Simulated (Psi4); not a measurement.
AgCl, triplet, geometry from GFN2-xTB (such geometries of metal compounds can be far from the true shape) (an excited spin state: the ground state of AgCl is a closed-shell singlet) (core potentials on Ag).

The Psi4 input:
```
memory 2 GB

molecule mol {
0 3
  Ag   -0.000000   -0.000000   -0.659236
  Cl    0.000000    0.000000    1.822593
}

set basis def2-svp
set reference uks
set scf_type pk
set puream true
set d_convergence 1e-8
set dft_radial_points 99
set dft_spherical_points 590

energy('cam-b3lyp')
print_variables()
```

Question: What does this run give for the <S^2>, nuclear repulsion energy, total energy, number of basis functions?

Answer: 
The <S^2> is 2.005 and the nuclear repulsion energy comes out as 68.8703 Eh. The total energy comes out as -606.9059 Eh and the number of basis functions is 49.

These values belong to the state on which the SCF converged, which isn't shown to be the lowest.
